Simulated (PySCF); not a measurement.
NMR parameters of Ag(CO)Cl

Ag(CO)Cl, CAgClO.

Geometry:
```
atom   x (Å)   y (Å)   z (Å)
 Ag1  -0.012   0.011  -0.715
  C2  -0.006   0.005   1.286
  O3   0.016  -0.014   2.413
 Cl4   0.002  -0.001  -2.984
```

GIAO calculations in PySCF on the PBE0-D3(BJ)/def2-SVP structure: isolated species, scalar relativity only through the core potential, equivalent atoms averaged; basis pcSseg-1 (def2-TZVP on Ag).

Q: Give the isotropic shieldings (ppm) with B3LYP, PBE0.

A: 
```tsv
atoms	environment	B3LYP	PBE0
Cl4	chlorine bonded to Ag	972	1006
O3	oxygen bonded to C	-51.0	-52.5
C2	carbon bonded to Ag, O	9.6	11.8
HOMO–LUMO gap (eV)	–	4.47	4.94
```

Q: And the chemical shifts, against references computed in the same way?

A: 
```
atoms  nucleus, reference  B3LYP   PBE0
  Cl4      $^{35}$Cl, HCl    -41    -63
   O3       $^{17}$O, H2O  385.1  387.1
   C2       $^{13}$C, TMS  169.7  172.6
```

Q: Which part of the shielding of Cl4 depends on the functional?

A: Diamagnetic: B3LYP 1147, PBE0 1147 ppm; paramagnetic: B3LYP -175, PBE0 -141 ppm. The diamagnetic part, set mainly by inner electrons, hardly moves; the paramagnetic part goes with low-lying magnetically allowed excitations and carries the spread.

Ag is described by an effective core potential, so it has no shielding of its own here; spin–orbit effects on the atoms bonded to it, which can be large, are absent, and the values of these neighbours are rough. Unscaled 17O shifts of doubly bonded oxygen tend to come out too high, by tens of ppm or more. Experimental scales use liquid or dissolved standards, which lie at an offset from isolated H2O (liquid H2O: subtract about 36 ppm).

Wall-clock times with 4 atoms in the input: B3LYP/pcSseg-1 Ag:def2-TZVP NMR shielding, 4.4 s; PBE0/pcSseg-1 Ag:def2-TZVP NMR shielding, 4.5 s. They ran on one thread (processor not recorded). Each time covers all that its run computed.
